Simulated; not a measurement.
The phosphorus ion P+, 14 electrons, occupied as [Ne] 3s1.75 3p2 4p0.25 (fractional occupations, a model configuration). Method: scalar-relativistic Kohn-Sham, PBE, spin-polarised, spherical densities, finite nucleus; open shells are filled with parallel spins first; Fermi nuclear charge, rms radius 3.1889 fm; computed with a radial shooting solver on a logarithmic mesh with Libxc functionals.

Radial electron density D(r) = 4 pi r^2 rho(r):

```
   r/bohr * D(r) (the largest magnitude, 16.8, reaches the edge; | marks zero)
  0.01524 |            *
  0.02017 |                   *
  0.02648 |                            *
  0.03503 |                                      *
  0.04598 |                                                *
  0.06084 |                                                      *
  0.07986 |                                                      *
   0.1057 |                                               *
   0.1387 |                                      *
   0.1835 |                                   *
   0.2409 |                                        *
   0.3187 |                                                 *
   0.4183 |                                                  *
   0.5535 |                                    *
   0.7323 |                  *
   0.9613 |        *
    1.272 |      *
    1.669 |       *
    2.209 |    *
    2.899 | *
    3.836 |*
    5.035 *
    6.662 *
    8.745 *
    11.57 *
    15.19 *
```

D(r) has 3 maxima, at r = 0.0697, 0.371, 1.55 bohr, and minima at 0.178, 1.18 bohr, inside which lie 2.18, 10.39 electrons.

Time and hardware: the run behind this took 0.16 s of wall time on one thread (processor not recorded).
